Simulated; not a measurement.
CH$_{2}$F, charge +1, singlet, at a GFN2-xTB geometry (a state made from the parent by changing its charge); MP2/aug-cc-pVDZ run with an electronic-structure code.

The program was given this input:
Input:
```yaml
crystal:
  periodic: [false, false, false]
  atoms:
    - {symbol: C, position_ang: [-0.58595132, 0.05091825, -0.00330307]}
    - {symbol: F, position_ang: [0.63592722, -0.05526108, 0.00358479]}
    - {symbol: H, position_ang: [-1.18862385, -0.87973611, -0.00226358]}
    - {symbol: H, position_ang: [-1.01901322, 1.07157633, -0.01018111]}
basis:
  gaussian:
    orbitals: aug-cc-pVDZ
total_charge: 1
magnetization: {spin_polarized: false}
correlation: {method: mp2}
```

Problem. Write the output that the program gives for this input, abridged.

Solution. 
```
Functional definition: HF
615 factors; integrals over basis functions are off by at most 7.0e-4 eV
mean field evaluation 1: about -3754.3898 eV, gradient 4.9e1 eV
mean field evaluation 2: about -3754.3911 eV, gradient 4.9e1 eV
mean field evaluation 4: about -3758.1563 eV, gradient 2.3e0 eV
mean field evaluation 8: about -3758.1732 eV, gradient 1.3e-1 eV
mean field -3758.17332087 eV, -138.1103221607 hartree, gradient 1.5e-6 eV, S^2 0.000000; 0 other end points of the search recorded, 0 dependent functions left out
2 core orbitals not correlated
reference -3758.17332087 eV, -138.1103221607 hartree; 6, 6 occupied and 56, 56 virtual orbitals, 615 factors
second order -8.58146999 eV of doubles, -0.00000000 eV of singles
Total energy: -3766.75479086 eV, -138.4256853661 hartree
```
